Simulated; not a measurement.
Results at the PBE0-D4/def2-TZVP geometry: HOMO energy (B3LYP/def2-TZVPP) -7.60 eV; HOMO–LUMO gap (ωB97M-V/def2-TZVPP) 10.16 eV; size of the dipole moment (B3LYP/def2-TZVPP) 3.48 D.

Each molecule was computed in one conformer, which needn't be the lowest.

Question: Which molecule gave them?
A. `C=[CH][In]([CH3])[F]`
B. `[CH3][In]([F])[Br]`
C. `[CH3][InH]/[CH]=C\F`
D. `C=C[CH2][InH][F]`

Answer: A. The others give `[CH3][InH]/[CH]=C\F`: -7.34, 9.69, 0.66; `C=C[CH2][InH][F]`: -6.74, 9.01, 3.39; `[CH3][In]([F])[Br]`: -8.05, 10.62, 3.94.

B3LYP here is the variant with VWN-RPA as its local correlation; programs differ in this.

Wall-clock times of runs on species here: PBE0-D4/def2-TZVP vibrational analysis (4 runs), 42 s to 3.4 min each. They ran on 4 threads of various AMD EPYC and Arm Neoverse processors. Shared hosts; development build.
